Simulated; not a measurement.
Species: Co I. Configuration: [Ar] 3d6 4s2 5s1 (not the ground configuration).

All-electron calculation, Dirac Kohn-Sham, BLYP, spin-unpolarised, spherical densities, finite nucleus; open shells fill j = l - 1/2 first; Fermi nuclear charge, rms radius 3.7875 fm. Program: a radial shooting solver on a logarithmic mesh with Libxc functionals.

Energy parts (eV):
part                      energy
total                 -37907.312
kinetic                38480.744
electron-nucleus      -90606.082
Hartree                15830.529
exchange-correlation   -1612.503

Orbitals (lengths in bohr, moments of r in powers of bohr):
| orbital | occ. | eigenvalue (eV) | <r^2> |
|---|---|---|---|
| 1s1/2 | 2 | -7605.411 | 0.004246 |
| 2s1/2 | 2 | -911.2418 | 0.07702 |
| 2p1/2 | 2 | -792.2931 | 0.06109 |
| 2p3/2 | 4 | -777.4615 | 0.06269 |
| 3s1/2 | 2 | -113.6079 | 0.6823 |
| 3p1/2 | 2 | -78.0269 | 0.7561 |
| 3p3/2 | 4 | -76.1290 | 0.7739 |
| 3d3/2 | 4 | -18.7639 | 1.228 |
| 3d5/2 | 2 | -18.5498 | 1.241 |
| 4s1/2 | 2 | -10.6264 | 7.241 |
| 4p1/2 | 0 | -4.9656 | 12.32 |
| 4p3/2 | 0 | -4.8602 | 12.62 |
| 5s1/2 | 1 | -1.4327 | 67.87 |
| 4d3/2 | 0 | -0.3653 | 106.8 |
| 4d5/2 | 0 | -0.3641 | 107.2 |

The highest occupied level is 5s1/2 at -1.433 eV. The configuration is held as typed, so some empty levels lie below it. Summed over all electrons, <r^2> = 96.26 bohr^2, which gives a Langevin (diamagnetic) susceptibility term of -76.2 x 10^-6 cm^3/mol.

Run time: the calculation behind this took 0.18 s (wall time) on one thread (processor not recorded).
